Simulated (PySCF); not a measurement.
Structure from 2D NMR

Compound of formula C5H9FSi. Correlations simulated from computed shifts and the bond graph:

HSQC (one-bond C–H):
```csv
δH,δC
5.64,76.9
2.39,12.0
1.03,10.7
```

COSY cross peaks (H two or three bonds apart, from the bond graph; peaks can be absent where the dihedral angle is near 90°):
```csv
δH,δH
3.96,2.39
```

HMBC (two and three bonds, from the bond graph):
```csv
δH,δC
5.64,"129.3, 110.5, 10.7"
3.96,"129.3, 12.0"
2.39,"129.3, 110.5, 10.7"
1.03,"129.3, 110.5, 76.9, 12.0"
```

Carbons without hydrogens: δ 129.3, 110.5.

Computed data (PySCF 2.14.0 with density-fitted response routines): GIAO PBE0/pcSseg-1 shieldings, structure optimised with GFN2-xTB. Gas phase, single conformer, rapidly exchanging positions averaged, relativity neglected.

Referencing at the same level of theory: ¹H (31.72 ppm) and ¹³C (186.93 ppm) vs TMS.

Exchangeable hydrogens are left out of these lists.

Task: Assemble the structure.

Result: `FCC1=C(C[SiH3])C1`.

Structure with atom numbers: `[F:1][CH2:2][C:3]1=[C:4]([CH2:5][SiH3:6])[CH2:7]1` (H(Xn): hydrogen on atom n).

1. δC 129.3 is C4, a fully substituted alkene carbon.
2. δC 110.5 is C3, a fully substituted alkene carbon.
3. δC 76.9 is C2, an allylic sp3 CH2 bonded to F (δH 5.64).
4. δC 12.0 is C5, an allylic sp3 CH2 bonded to Si (δH 2.39).
5. δC 10.7 is C7, a three-membered-ring carbon (δH 1.03).
6. HMBC from δH 5.64 reaches the proton-free carbons C4, C3.
7. HMBC from δH 3.96 reaches the proton-free carbon C4.
8. HMBC from δH 2.39 reaches the proton-free carbons C4, C3.
9. HMBC from δH 1.03 reaches the proton-free carbons C4, C3.
10. COSY links 3.96–2.39.

The shifts were computed for this structure.

Shifts are as computed. Against solution values, carbons near 30 ppm lie about +3 ppm off and those near 130 ppm about +5 ppm. Of 1309 compounds with measured shifts, 239 miss one by over three times the rms of a fit or turn the order of signals round; such compounds aren't used in these exercises.

Cost: the PBE0/pcSseg-1 NMR shielding run behind this (16 atoms in its input) took 57 s of wall time on one thread of Arm Neoverse N1, with a peak memory of 0.77 GiB. The host was shared, so the time is rough.
